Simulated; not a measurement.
Values are calculated unless marked as measured or tabulated.
All-electron atom: B in [He] 2s2 2p0.75 3p0.25 (fractional occupations, a model configuration). Code: a radial shooting solver on a logarithmic mesh with Libxc functionals. Model: non-relativistic Kohn-Sham, PBEsol, spin-polarised, spherical densities, point nucleus; open shells are filled with parallel spins first.

Normalised radial functions P(r) = r R(r), r in bohr:

```
   r/bohr * 1s up, o 1s down, + 2p up (the largest magnitude, 1.57, reaches the edge; | marks zero, & curves that meet)
  0.04299 +                        &
  0.05598 +                              &
   0.0729 |+                                   &
  0.09492 |+                                         &
   0.1236 |+                                               &
   0.1609 | +                                                  &
   0.2096 |  +                                                   &
   0.2729 |    +                                               &
   0.3553 |      +                                       &
   0.4627 |         +                           &
   0.6025 |             +           &
   0.7845 |               &+
    1.022 |      &             +
     1.33 |  &                   +
    1.732 |&                     +
    2.255 &                   +
     2.96 &               +
    3.855 &         +
    5.019 &    +
    6.536 & +
    8.511 &+
    11.08 &
    14.43 &
    18.79 &
    24.47 &
    31.86 &
    41.48 &
```

1s up: eigenvalue -181.64 eV, 0 radial nodes, <r> = 0.331 bohr, 90 % of the charge inside 0.595 bohr. 1s down: eigenvalue -181.39 eV, 0 radial nodes, <r> = 0.330 bohr, 90 % of the charge inside 0.594 bohr. 2p up: eigenvalue -5.460 eV, 0 radial nodes, <r> = 2.13 bohr, 90 % of the charge inside 3.60 bohr.

The run behind this took 0.18 s of wall time on one thread (processor not recorded).
